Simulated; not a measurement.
Results of a calculation; reference values are marked as such.
Problem. Coherent X-ray form factor from a spherical all-electron density. Level of theory: scalar-relativistic Kohn-Sham, Slater X-alpha with alpha = 0.806, spin-polarised, spherical densities, point nucleus (a radial shooting solver on a logarithmic mesh with Libxc functionals).

sin(theta)/lambda (1/angstrom)  f0 (electrons)
0.05                                    88.082
0.1                                     85.517
0.15                                    81.784
0.2                                     77.460
0.25                                    73.041
0.3                                     68.841
0.4                                     61.528
0.5                                     55.508
0.6                                     50.365
0.8                                     41.934
1                                       35.490
1.25                                    29.290
1.5                                     24.368
2                                       17.657

The species is in the configuration that NIST lists as its ground one. Which atom or ion scatters so?

Solution. The uranium ion U3+, [Rn] 5f3. Extrapolating in s^2 from the first two rows gives f0(0) = 88.9, near the electron count 89; among species with that count, the fall with angle is slower the higher Z, and the table is that of Z = 92; from so few rows the species is fixed only to a neighbour or two.

The run behind this took 0.45 s (wall time) on one thread (processor not recorded).
